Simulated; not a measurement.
Program: an electronic-structure code.

Input file:

```yaml
crystal:
  periodic: [false, false, false]
  atoms:
    - { symbol: Hf, position_ang: [-0.059654, -0.116877, 0.301761] }
    - { symbol: "N", position_ang: [-0.083701, 0.373885, 2.257096] }
    - { symbol: H, position_ang: [-0.506182, 1.222876, 2.648615] }
    - { symbol: H, position_ang: [0.324351, -0.187986, 3.012144] }
    - { symbol: Cl, position_ang: [2.106107, 0.033353, -0.75296] }
    - { symbol: Cl, position_ang: [-1.194085, 1.787915, -0.519923] }
    - { symbol: Cl, position_ang: [-1.532712, -1.932602, -0.296813] }
    - { symbol: O, position_ang: [1.08841, -2.02283, 1.226345] }
    - { symbol: H, position_ang: [1.956674, -2.098004, 0.778413] }
    - { symbol: H, position_ang: [0.587091, -2.827129, 0.977224] }
basis:
  gaussian: { orbitals: def2-SVP }
hamiltonian:
  xc: revpbe
  dispersion: d4
neb:
  order_check: false
  images: 7
  f_tol: 0.05
  max_iterations: 8
  max_displacement: 0.5
  optimiser: fire
  final_atoms:
    - { symbol: Hf, position_ang: [0.05041323, -0.64413457, 0.02165949] }
    - { symbol: "N", position_ang: [0.6239649, 0.14052871, 2.25175741] }
    - { symbol: H, position_ang: [-0.1805161, 0.09463511, 2.89400769] }
    - { symbol: H, position_ang: [0.9664578, 1.11170769, 2.27683555] }
    - { symbol: Cl, position_ang: [2.16226433, 0.36683817, -0.49222879] }
    - { symbol: Cl, position_ang: [-1.87668791, 0.72566328, 0.41824402] }
    - { symbol: Cl, position_ang: [-0.5112666, -1.55334669, -2.1099364] }
    - { symbol: O, position_ang: [0.12518406, -2.32809925, 1.00525526] }
    - { symbol: H, position_ang: [-0.0388758, -3.23679919, 0.70192822] }
    - { symbol: H, position_ang: [1.36536109, -0.44439225, 2.66437955] }
  initial_path:
    images:
      - { positions_ang: [[-0.059654, -0.116877, 0.301761], [-0.083701, 0.373885, 2.257096], [-0.506182, 1.222876, 2.648615], [0.324351, -0.187986, 3.012144], [2.106107, 0.033353, -0.75296], [-1.194085, 1.787915, -0.519923], [-1.532712, -1.932602, -0.296813], [1.08841, -2.02283, 1.226345], [1.956674, -2.098004, 0.778413], [0.587091, -2.827129, 0.977224]] }
      - { positions_ang: [[-0.05314356, -0.10013397, 0.22170785], [-0.04960966, 0.30050376, 2.32701597], [-0.58097644, 0.87613289, 2.76376102], [0.47986635, -0.04630092, 3.01470213], [2.15786755, 0.00218597, -0.79880643], [-1.2087556, 1.83103202, -0.6200769], [-1.4604009, -1.98617364, -0.40047596], [1.12433622, -1.9889156, 1.11505142], [1.63377342, -2.25417855, 0.77337326], [0.64334161, -2.40155098, 1.23564963]] }
      - { positions_ang: [[-0.04663311, -0.08339093, 0.1416547], [-0.01551831, 0.22712252, 2.39693593], [-0.65577088, 0.52938978, 2.87890703], [0.6353817, 0.09538417, 3.01726026], [2.2096281, -0.02898106, -0.84465286], [-1.22342619, 1.87414905, -0.72023079], [-1.3880898, -2.03974528, -0.50413891], [1.16026244, -1.95500119, 1.00375785], [1.31087284, -2.41035309, 0.76833353], [0.69959222, -1.97597295, 1.49407526]] }
      - { positions_ang: [[-0.04012267, -0.0666479, 0.06160155], [0.01857303, 0.15374128, 2.4668559], [-0.73056531, 0.18264668, 2.99405305], [0.79089705, 0.23706925, 3.0198184], [2.26138865, -0.0601481, -0.8904993], [-1.23809679, 1.91726607, -0.82038469], [-1.3157787, -2.09331692, -0.60780187], [1.19618866, -1.92108679, 0.89246427], [0.98797226, -2.56652764, 0.76329379], [0.75584283, -1.55039493, 1.75250089]] }
      - { positions_ang: [[-0.03361222, -0.04990487, -0.0184516], [0.05266437, 0.08036004, 2.53677586], [-0.80535975, -0.16409643, 3.10919907], [0.94641239, 0.37875433, 3.02237653], [2.3131492, -0.09131513, -0.93634573], [-1.25276739, 1.96038309, -0.92053859], [-1.2434676, -2.14688856, -0.71146482], [1.23211488, -1.88717239, 0.7811707], [0.66507167, -2.72270218, 0.75825406], [0.81209344, -1.12481691, 2.01092652]] }
      - { positions_ang: [[-0.01260586, -0.19846229, -0.00842383], [0.1954895, 0.09540221, 2.46552125], [-0.64914884, -0.09941355, 3.05540122], [0.95142375, 0.56199267, 2.83599128], [2.27542798, 0.02322319, -0.82531649], [-1.40874752, 1.65170314, -0.58584294], [-1.06041735, -1.99850309, -1.06108271], [0.95538217, -1.9974041, 0.83719184], [0.48908481, -2.85122644, 0.7441726], [0.95041036, -0.95471074, 2.17428978]] }
      - { positions_ang: [[0.00840051, -0.34701972, 0.00160394], [0.33831463, 0.11044438, 2.39426663], [-0.49293793, -0.03473066, 3.00160338], [0.9564351, 0.74523101, 2.64960604], [2.23770676, 0.13776152, -0.71428726], [-1.56472765, 1.34302318, -0.25114728], [-0.8773671, -1.85011762, -1.41070061], [0.67864947, -2.10763582, 0.89321298], [0.31309794, -2.97975069, 0.73009114], [1.08872727, -0.78460458, 2.33765303]] }
      - { positions_ang: [[0.02940687, -0.49557714, 0.01163172], [0.48113976, 0.12548654, 2.32301202], [-0.33672701, 0.02995223, 2.94780554], [0.96144645, 0.92846935, 2.46322079], [2.19998555, 0.25229984, -0.60325803], [-1.72070778, 1.03434323, 0.08354837], [-0.69431685, -1.70173215, -1.7603185], [0.40191676, -2.21786754, 0.94923412], [0.13711107, -3.10827494, 0.71600968], [1.22704418, -0.61449842, 2.50101629]] }
      - { positions_ang: [[0.05041323, -0.64413457, 0.02165949], [0.6239649, 0.14052871, 2.25175741], [-0.1805161, 0.09463511, 2.89400769], [0.9664578, 1.11170769, 2.27683555], [2.16226433, 0.36683817, -0.49222879], [-1.87668791, 0.72566328, 0.41824402], [-0.5112666, -1.55334669, -2.1099364], [0.12518406, -2.32809925, 1.00525526], [-0.0388758, -3.23679919, 0.70192822], [1.36536109, -0.44439225, 2.66437955]] }
  n_images: 5
```

Command:

```bash
$ dft run input.yaml --threads 4 --pin off --max-ram 5120MiB --backend cpu --events-out ev --progress --plain --runs-dir out
```

Question: What happens when this is run?

Answer: The input was rejected before any iteration.

```
Error: YAML parse error: error: line 48 column 3: unknown field `n_images`, expected one of images, spring, climbing, order_check, relax_end_points, f_tol, exx_force_gate, max_iterations, max_displacement, density_extrapolation, optimiser, initial_path, freeze_fraction, magnetization_jump, magnetization_bend, levels_near_fermi, parallel_images, constraints, final_atoms
  --> <input>:48:3
   |
46 |       - { positions_ang: [[0.02940687, -0.49557714, 0.01163172], [0…
47 |       - { positions_ang: [[0.05041323, -0.64413457, 0.02165949], [0…
48 |   n_images: 5
   |   ^ unknown field `n_images`, expected one of images, spring, climbing, order_check, relax_end_points, f_tol, exx_force_gate, max_iterations, max_displacement, density_extrapolation, optimiser, initial_path, freeze_fraction, magnetization_jump, magnetization_bend, levels_near_fermi, parallel_images, constraints, final_atoms
```

Time and hardware: the revPBE-D4/def2-SVP path search behind this (10 atoms in its input) lasted 0.03 s of wall time on 4 threads of Arm Neoverse V1. The host was shared, so the time is rough. The program was a development build.
